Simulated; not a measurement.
Values are calculated unless marked as measured or tabulated.
Md, configuration [Rn] 5f13 7s2. Level of theory: scalar-relativistic Kohn-Sham, r2SCAN, spin-polarised, spherical densities, finite nucleus; open shells are filled with parallel spins first (spin-orbit coupling, left out, can overturn this in heavy ions); meta-GGA in the generalised Kohn-Sham scheme; Fermi nuclear charge, rms radius 5.89 fm (estimated from 0.836 A^(1/3) + 0.57 fm) (a radial shooting solver on a logarithmic mesh with Libxc functionals).

Normalised radial functions P(r) = r R(r), r in bohr:

| r | 6p down | 5f up | 7s up |
|---|---|---|---|
| 0.0006835 | 0.0017 | 0.0000 | 0.0200 |
| 0.0009489 | 0.0029 | 0.0000 | 0.0241 |
| 0.001307 | 0.0048 | 0.0000 | 0.0286 |
| 0.0018 | 0.0078 | 0.0000 | 0.0331 |
| 0.002478 | 0.0128 | 0.0000 | 0.0372 |
| 0.00344 | 0.0209 | 0.0000 | 0.0401 |
| 0.004738 | 0.0334 | 0.0000 | 0.0399 |
| 0.006524 | 0.0521 | 0.0001 | 0.0350 |
| 0.009057 | 0.0795 | 0.0002 | 0.0227 |
| 0.01247 | 0.1139 | 0.0005 | 0.0023 |
| 0.01718 | 0.1504 | 0.0017 | -0.0246 |
| 0.02365 | 0.1738 | 0.0050 | -0.0501 |
| 0.03284 | 0.1558 | 0.0143 | -0.0583 |
| 0.04522 | 0.0667 | 0.0378 | -0.0315 |
| 0.06227 | -0.0893 | 0.0911 | 0.0288 |
| 0.08645 | -0.2270 | 0.1978 | 0.0804 |
| 0.119 | -0.1779 | 0.3572 | 0.0505 |
| 0.1639 | 0.1004 | 0.5157 | -0.0591 |
| 0.2258 | 0.3287 | 0.5316 | -0.1106 |
| 0.3134 | 0.1093 | 0.2381 | 0.0183 |
| 0.4316 | -0.3736 | -0.3238 | 0.1578 |
| 0.5944 | -0.4079 | -0.8604 | 0.0511 |
| 0.8251 | 0.2274 | -1.0440 | -0.1983 |
| 1.136 | 0.8292 | -0.8638 | -0.2169 |
| 1.565 | 0.8929 | -0.5556 | 0.0599 |
| 2.155 | 0.5644 | -0.2931 | 0.3923 |
| 2.992 | 0.2201 | -0.1265 | 0.5652 |
| 4.12 | 0.0561 | -0.0471 | 0.5089 |
| 5.673 | 0.0083 | -0.0142 | 0.3069 |
| 7.876 | 0.0006 | -0.0028 | 0.1123 |
| 10.85 | 0.0000 | -0.0004 | 0.0235 |

6p down: eigenvalue -26.025 eV, 4 radial nodes at r = 0.0524, 0.149, 0.337, 0.748 bohr, <r> = 1.59 bohr, 90 % of the charge inside 2.31 bohr. 5f up: eigenvalue -5.985 eV, 1 radial node at r = 0.363 bohr, <r> = 1.08 bohr, 90 % of the charge inside 1.74 bohr. 7s up: eigenvalue -4.189 eV, 6 radial nodes at r = 0.0128, 0.0542, 0.140, 0.304, 0.635, 1.48 bohr, <r> = 3.85 bohr, 90 % of the charge inside 5.72 bohr.

Timing: the run behind this took 0.36 s on one thread (processor not recorded).
